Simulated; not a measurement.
I+, configuration [Kr] 4d8 5s2 5p4 6p2 (not the ground configuration). All-electron calculation, scalar-relativistic Kohn-Sham, r2SCAN, spin-polarised, spherical densities, finite nucleus; open shells are filled with parallel spins first (spin-orbit coupling, left out, can overturn this in heavy ions); meta-GGA in the generalised Kohn-Sham scheme; Fermi nuclear charge, rms radius 4.75 fm. Program: a radial shooting solver on a logarithmic mesh with Libxc functionals.

Normalised radial functions P(r) = r R(r), r in bohr:

r         4d down  5s down    5p up
0.001749   0.0000   0.0430   0.0013
0.002036   0.0000   0.0486   0.0017
0.00239    0.0000   0.0552   0.0023
0.002782   0.0001   0.0621   0.0030
0.003239   0.0001   0.0696   0.0039
0.00377    0.0001   0.0775   0.0051
0.004425   0.0002   0.0864   0.0067
0.005151   0.0003   0.0951   0.0087
0.005997   0.0005   0.1038   0.0114
0.007037   0.0007   0.1127   0.0149
0.008192   0.0011   0.1203   0.0192
0.009537   0.0017   0.1265   0.0247
0.0111     0.0026   0.1306   0.0316
0.01303    0.0040   0.1315   0.0407
0.01517    0.0061   0.1282   0.0513
0.01766    0.0091   0.1195   0.0641
0.02056    0.0135   0.1043   0.0792
0.02412    0.0203   0.0802   0.0974
0.02808    0.0298   0.0489   0.1167
0.03269    0.0432   0.0097   0.1371
0.03806    0.0619  -0.0365   0.1572
0.04466    0.0891  -0.0894   0.1758
0.052      0.1239  -0.1390   0.1878
0.06053    0.1692  -0.1814   0.1907
0.07104    0.2295  -0.2093   0.1792
0.0827     0.2991  -0.2109   0.1504
0.09627    0.3786  -0.1808   0.1017
0.1121     0.4634  -0.1157   0.0331
0.1315     0.5491  -0.0132  -0.0556
0.1531     0.6138   0.1034  -0.1452
0.1782     0.6458   0.2160  -0.2243
0.2075     0.6272   0.2957  -0.2740
0.2435     0.5345   0.3123  -0.2739
0.2835     0.3669   0.2448  -0.2115
0.33       0.1244   0.0975  -0.0893
0.3873    -0.1914  -0.1132   0.0839
0.4509    -0.5150  -0.3135   0.2552
0.5249    -0.8151  -0.4497   0.3866
0.6111    -1.0443  -0.4676   0.4344
0.7171    -1.1677  -0.3321   0.3638
0.8348    -1.1589  -0.0762   0.1831
0.9718    -1.0418   0.2438  -0.0749
1.131     -0.8517   0.5520  -0.3582
1.328     -0.6222   0.7906  -0.6210
1.546     -0.4178   0.8892  -0.7835
1.799     -0.2531   0.8565  -0.8344
2.095     -0.1378   0.7217  -0.7758
2.458     -0.0635   0.5249  -0.6265
2.862     -0.0266   0.3393  -0.4497
3.332     -0.0094   0.1901  -0.2840
3.91      -0.0025   0.0876  -0.1522
4.551     -0.0005   0.0352  -0.0789
5.299     -0.0001   0.0105  -0.0345
6.168     0.0000   0.0024  -0.0124
7.239     0.0000   0.0004  -0.0034
8.427     0.0000   0.0000  -0.0008
9.81      0.0000   0.0000  -0.0001
11.42     0.0000   0.0000  0.0000
13.4      0.0000   0.0000  0.0000
15.6      0.0000   0.0000  0.0000

4d down: eigenvalue -84.128 eV, 1 radial node at r = 0.353 bohr, <r> = 0.884 bohr, 90 % of the charge inside 1.33 bohr. 5s down: eigenvalue -38.990 eV, 4 radial nodes at r = 0.0338, 0.134, 0.356, 0.867 bohr, <r> = 1.77 bohr, 90 % of the charge inside 2.54 bohr. 5p up: eigenvalue -28.169 eV, 3 radial nodes at r = 0.119, 0.360, 0.933 bohr, <r> = 1.99 bohr, 90 % of the charge inside 2.86 bohr.

Cost: the calculation behind this took 0.25 s of wall time on one thread (processor not recorded).
